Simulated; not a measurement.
Molecule: C₃H₆O (charge 0, singlet). SMILES: C(=O)CC
Structure (B3LYP-D3(BJ)/def2-TZVP minimum search):
```xyz
10

C     -1.5238     0.0613     0.0765
C     -0.3288    -0.3284    -0.7795
C      1.0078    -0.0772    -0.1359
O      1.1675     0.3908     0.9614
H     -1.5255    -0.4909     1.0163
H     -1.4953     1.1225     0.3239
H     -2.4572    -0.1461    -0.4476
H     -0.3236     0.2053    -1.7384
H     -0.3534    -1.3908    -1.0534
H      1.8839    -0.3607    -0.7585
```

Property: vertical ionisation energy to the doublet, in eV. Set-up: 6-311+G** with 5d; no spin-orbit coupling; six Cartesian d functions in 6-31G* and its kin unless marked 5d; open shells spin-unrestricted; non-relativistic; each state is the SCF solution reached for its charge and spin; no dispersion term unless named. First-principles rows: single points at B3LYP-D3(BJ) geometries.

```tsv
level	program	vertical ionisation energy to the doublet (eV)
B3LYP/STO-3G	unnamed code	7.90
B3LYP/3-21G	unnamed code	9.70
B3LYP/6-31G*	unnamed code	9.80
B3LYP/6-311+G**	unnamed code	10.00
B3LYP/def2-TZVPD	unnamed code	9.96
```

No value to compare with is used here. The 4 habitual levels span 7.90 (B3LYP/STO-3G) to 10.00 eV (B3LYP/6-311+G**); B3LYP/def2-TZVPD gives 9.96.

The sets are all those run for this method; left out are runs that failed, that the program found above a lower state of the same kind, or whose <S^2> lies over 0.5 above the pure value.
